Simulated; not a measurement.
## A geometry optimisation of C3H2AlMg− with B3LYP-D3(BJ)/def2-SVPD

The starting geometry of this gas-phase triplet was optimised with GFN2-xTB as a singlet.

| atom | x (Å) | y (Å) | z (Å) |
| --- | --- | --- | --- |
| C | -2.8973 | -0.4883 | -1.1453 |
| C | -2.2022 | 0.4152 | -1.6478 |
| C | -1.4714 | 1.5632 | -1.9565 |
| Al | -3.7260 | -0.4865 | 0.6242 |
| Mg | -2.4085 | 1.8924 | 0.4025 |
| H | -0.3872 | 1.3833 | -2.1214 |
| H | -1.8706 | 2.1410 | -2.8176 |

Problem. Predict what becomes of its bonds when it is optimised with B3LYP-D3(BJ)/def2-SVPD.

Solution. A new bond forms, giving a structure given below by its coordinates. Distances that change by over a tenth: C2–Mg5 (2.54 → 2.24 Å). Contacts that close: C1–Mg5 (2.88 → 2.42 Å).

The energy falls by 0.26 eV over 10 steps:

| step | E − E(last) (eV) |
| --- | --- |
| 1 | 0.257 |
| 2 | 0.081 |
| 3 | 0.051 |
| 4 | 0.017 |
| 5 | 0.009 |
| 6 | 0.001 |
| 7 | 0.001 |
| 8 | 0.000 |
| 9 | 0.000 |
| 10 | 0.000 |

Final geometry (Å):

```yaml
atoms:
  - { symbol: C, position_ang: [-2.9126, -0.3564, -0.9703] }
  - { symbol: C, position_ang: [-2.1903, 0.4062, -1.6814] }
  - { symbol: C, position_ang: [-1.4475, 1.5506, -2.0202] }
  - { symbol: Al, position_ang: [-3.8441, -0.6118, 0.7392] }
  - { symbol: Mg, position_ang: [-2.3548, 1.7364, 0.1181] }
  - { symbol: H, position_ang: [-0.3531, 1.4630, -2.0703] }
  - { symbol: H, position_ang: [-1.8607, 2.2322, -2.7769] }
```

The end wasn't checked by frequencies. Open shells are spin-unrestricted. The triplet needn't be the ground state. Run with an electronic-structure code, 66 s on 2 threads of Arm Neoverse V2, with other jobs on the host.
